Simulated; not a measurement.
Neutral tantalum, configuration [Xe] 4f14 5d3 6s2. Calculated with a radial shooting solver on a logarithmic mesh with Libxc functionals: Dirac Kohn-Sham, PW91, spin-unpolarised, spherical densities, point nucleus; open shells fill j = l - 1/2 first.

Normalised radial functions P(r) = r R(r) (large component), r in bohr:

r	5s1/2	6s1/2	5d5/2
0.002458	0.1162	0.0348	0.0000
0.003386	0.1402	0.0420	0.0001
0.004662	0.1634	0.0490	0.0002
0.006421	0.1805	0.0541	0.0005
0.008842	0.1830	0.0548	0.0012
0.01218	0.1588	0.0476	0.0028
0.01677	0.0950	0.0284	0.0065
0.02309	-0.0148	-0.0045	0.0145
0.03155	-0.1514	-0.0454	0.0300
0.04345	-0.2681	-0.0803	0.0586
0.05983	-0.2674	-0.0799	0.1032
0.0824	-0.0719	-0.0211	0.1571
0.1135	0.2517	0.0758	0.1912
0.1563	0.4142	0.1235	0.1533
0.2152	0.1211	0.0336	0.0066
0.2963	-0.4392	-0.1336	-0.1954
0.4049	-0.5674	-0.1624	-0.2916
0.5575	0.0723	0.0434	-0.1537
0.7678	0.8905	0.2681	0.1760
1.057	1.1162	0.2194	0.5086
1.456	0.7379	-0.1164	0.6782
2.005	0.2829	-0.4778	0.6505
2.762	0.0603	-0.6220	0.5020
3.803	0.0062	-0.5084	0.3179
5.195	0.0003	-0.2799	0.1611
7.155	0.0000	-0.1024	0.0629
9.853	0.0000	-0.0209	0.0158
13.57	0.0000	-0.0020	0.0023

5s1/2: eigenvalue -72.500 eV, 4 radial nodes at r = 0.0223, 0.0888, 0.231, 0.543 bohr, <r> = 1.10 bohr, 90 % of the charge inside 1.59 bohr. 6s1/2: eigenvalue -5.400 eV, 5 radial nodes at r = 0.0222, 0.0887, 0.230, 0.529, 1.32 bohr, <r> = 3.31 bohr, 90 % of the charge inside 4.93 bohr. 5d5/2 (empty): eigenvalue -3.221 eV, 2 radial nodes at r = 0.218, 0.656 bohr, <r> = 2.33 bohr, 90 % of the charge inside 3.84 bohr.

Timing: the calculation behind this took 0.2 s of wall time on one thread of Arm Neoverse V2. The host was shared with other jobs, which can slow a run.
